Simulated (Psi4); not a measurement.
Input for Psi4:
```
memory 2 GB

molecule {
-1 1
C     0.87874214   -0.57746196    0.01178248
C     2.36128716   -0.21090347    0.01892378
C     0.05260727    0.70987802    0.08469850
H     0.66331677   -1.19415500    0.89661526
H     0.68416168   -1.22068093   -0.87379508
H     2.99566787   -1.10167485    0.03968092
Cl   -1.73162036    0.11908892    0.00897987
H     2.61173789    0.36877995   -0.87023935
H     2.58650261    0.40082008    0.89158272
H     0.14033970    1.19332350   -0.92893097
}

set {
  basis 3-21g
  puream false
}

energy('ccsd(t)')
print_variables()
```

Task: What does this run give for the MP2 correlation energy, total energy, coupled-cluster correlation energy (without the perturbative part), number of basis functions, nuclear repulsion energy?

Result: 
```json
{
  "MP2 correlation energy": "-0.3213 Eh",
  "total_energy": "-574.0348 Eh",
  "coupled-cluster correlation energy (without the perturbative part)": "-0.3636 Eh",
  "number_of_basis_functions": "52",
  "nuclear_repulsion_energy": "147.0528 Eh"
}
```

A gas-phase anion may not be bound at this level; its values then depend on the basis.

Task: Roughly what does it cost on one core?

Result: around 15 core-seconds (rough).
